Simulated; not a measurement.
Results of a calculation; reference values are marked as such.
The nickel ion Ni2.5+, 25.5 electrons, occupied as [Ar] 3d(up 4.75, down 2.75) (fractional occupations, a model configuration).

Level of theory: scalar-relativistic Kohn-Sham, PBE, spin-polarised, spherical densities, finite nucleus; Fermi nuclear charge, rms radius 3.7757 fm (a radial shooting solver on a logarithmic mesh with Libxc functionals).

Energy parts (eV):
total: -41333.778
kinetic: 41909.202
electron-nucleus: -98469.437
Hartree: 16928.807
exchange-correlation: -1702.350

Orbitals (lengths in bohr, moments of r in powers of bohr):
| orbital | occ. | eigenvalue (eV) | <r^4> | <1/r> | <r> |
|---|---|---|---|---|---|
| 1s up | 1 | -8241.645 | 0.00003983 | 28.09 | 0.05409 |
| 1s down | 1 | -8241.650 | 0.00003983 | 28.09 | 0.05409 |
| 2s up | 1 | -1011.660 | 0.008739 | 6.068 | 0.2450 |
| 2s down | 1 | -1010.502 | 0.008709 | 6.073 | 0.2448 |
| 2p up | 3 | -874.3925 | 0.006571 | 5.955 | 0.2154 |
| 2p down | 3 | -873.5215 | 0.006542 | 5.959 | 0.2152 |
| 3s up | 1 | -141.3391 | 0.6386 | 1.924 | 0.7377 |
| 3s down | 1 | -138.9788 | 0.6452 | 1.919 | 0.7391 |
| 3p up | 3 | -101.5675 | 0.8667 | 1.780 | 0.7734 |
| 3p down | 3 | -99.2522 | 0.8825 | 1.774 | 0.7759 |
| 3d up | 4.75 | -38.3155 | 2.871 | 1.429 | 0.9225 |
| 3d down | 2.75 | -36.1485 | 3.190 | 1.412 | 0.9398 |

The highest occupied level is 3d down at -36.148 eV. The density falls to 0.001 e/bohr^3 at r = 2.82 bohr. The electron density at the nucleus is 1.977e+04 e/bohr^3 (large components only).

The run behind this took 0.19 s of wall time on one thread (processor not recorded).
